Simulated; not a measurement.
`[SiH3]B[CH2][SnH3]` + `OC(F)(F)F` → `FC(F)(F)[O][SnH3]` + `CB[SiH3]` at 500 K and 1 bar (ligand exchange at the Sn–C bond).

Program: an electronic-structure code. Geometries: PBE0-D4/def2-TZVP. ΔE: electronic, gas phase. CCSD(T)/CBS is the MP2 limit (def2-TZVPP, def2-QZVPP) plus CCSD(T) − MP2 in def2-TZVPP, frozen cores. Elements past krypton have def2 core potentials. For Sn outer-core shells are correlated without core-valence functions, which leaves a few kJ/mol of doubt a bond. Each species was taken in one conformer, which may not be the lowest.

```csv
species,CCSD(T)/CBS energy (Eh),H − E (kJ/mol),S (J/(mol·K))
`[SiH3]B[CH2][SnH3]`,-571.32551,278.3,471.3
`OC(F)(F)F`,-413.21409,107.2,331.6
`FC(F)(F)[O][SnH3]`,-628.44046,151.2,444.0
`CB[SiH3]`,-356.10570,230.4,372.1
```

H − E and S are ideal-gas, rigid-rotor, harmonic terms from PBE0-D4/def2-TZVP, for one conformer and one mirror image of each species. 1 Eh = 2625.50 kJ/mol, R = 8.31446 J/(mol·K).

**Question.** By hand: ΔE, ΔH, ΔS and ΔG.

**Answer.** ΔE = (-628.44046) + (-356.10570) − (-571.32551) − (-413.21409) = -0.00656 Eh = -17.2 kJ/mol. Δ(H − E) = 151.2 + 230.4 − 278.3 − 107.2 = -3.9, so ΔH = -21.1 kJ/mol. ΔS = 444.0 + 372.1 − 471.3 − 331.6 = 13.2 J/(mol·K). ΔG = -21.1 − 500 × (13.2)/1000 = -27.7 kJ/mol.

**Question.** By hand: the equilibrium constant, and the temperature at which ΔG would vanish if ΔH and ΔS stayed fixed.

**Answer.** log₁₀ K = −ΔG/(RT ln 10) = 2.9. ΔH and −TΔS have one sign here, so there is no such temperature.

The number of gas molecules stays the same, so ΔS is small and ΔH decides. A doubt of 5 kJ/mol in ΔE shifts log₁₀ K by 0.5 here. Other conformers and mirror images would add mixing entropy, several J/(mol·K) or more a flexible species. Modes under 60 cm⁻¹, often nearly free rotors, make the harmonic entropy too high. These are equilibria of isolated gas molecules and say nothing of rates. Largest T1 diagnostic: 0.013 (customary marks: 0.02 for closed shells, 0.045 for open ones).

Wall-clock times of runs on species here (6 to 13 atoms): PBE0-D4/def2-TZVPP single point (4 runs), 1.6 to 3.5 s each; MP2/def2-QZVPP single point (4 runs), 11 to 23 s each; PBE0-D4/def2-TZVP relaxation (4 runs), 16 to 94 s each; CCSD(T)/def2-TZVPP single point (4 runs), 26 s to 6.6 min each; PBE0-D4/def2-TZVP vibrational analysis (4 runs), 60 s to 3.9 min each. They ran on 2 to 4 threads of Arm Neoverse V1 or Intel Xeon Platinum 8488C (where recorded). Some hosts were shared, so the times are rough. The program was a development build.
